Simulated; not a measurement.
The numbers below are computed, except where a source is named.
All-electron atom: Nd IV in [Xe] 4f2 5d1 (not the ground configuration). Level of theory: scalar-relativistic Kohn-Sham, LDA (Slater exchange, Perdew-Zunger correlation), spin-unpolarised, spherical densities, finite nucleus; Fermi nuclear charge, rms radius 4.9123 fm (a radial shooting solver on a logarithmic mesh with Libxc functionals).

Normalised radial functions P(r) = r R(r), r in bohr:

```
   r/bohr * 6p (the largest magnitude, 0.625, reaches the edge; | marks zero)
 0.001786                             *
  0.00208                             *
 0.002402                             *
 0.002796                             *
 0.003255                             *
  0.00379                             *
 0.004412                             *
 0.005136                             *
 0.005979                             *
  0.00696                             *
 0.008103                             |*
 0.009433                             |*
  0.01098                             |*
  0.01278                             |*
  0.01476                             |*
  0.01719                             | *
  0.02001                             | *
   0.0233                             |  *
  0.02712                             |  *
  0.03157                             |   *
  0.03675                             |   *
  0.04279                             |   *
  0.04981                             |   *
  0.05799                             |   *
  0.06751                             |   *
  0.07859                             |  *
  0.09149                             |*
   0.1057                             *
    0.123                           * |
   0.1432                         *   |
   0.1667                       *     |
   0.1941                       *     |
   0.2259                        *    |
    0.263                          *  |
   0.3062                             *
   0.3565                             |   *
    0.415                             |       *
   0.4831                             |        *
   0.5624                             |       *
   0.6547                             |    *
   0.7562                            *|
   0.8803                      *      |
    1.025                 *           |
    1.193              *              |
    1.389               *             |
    1.617                    *        |
    1.882                             *
    2.191                             |        *
    2.551                             |                 *
     2.97                             |                        *
    3.457                             |                          *
    4.025                             |                        *
    4.648                             |                   *
    5.411                             |             *
      6.3                             |       *
    7.334                             |   *
    8.538                             | *
    9.939                             *
    11.57                             *
```

6p (empty): eigenvalue -17.298 eV, 4 radial nodes at r = 0.102, 0.301, 0.741, 1.89 bohr, <r> = 3.70 bohr, 90 % of the charge inside 5.24 bohr.

Timing: the run behind this took 0.17 s (wall time) on one thread (processor not recorded).
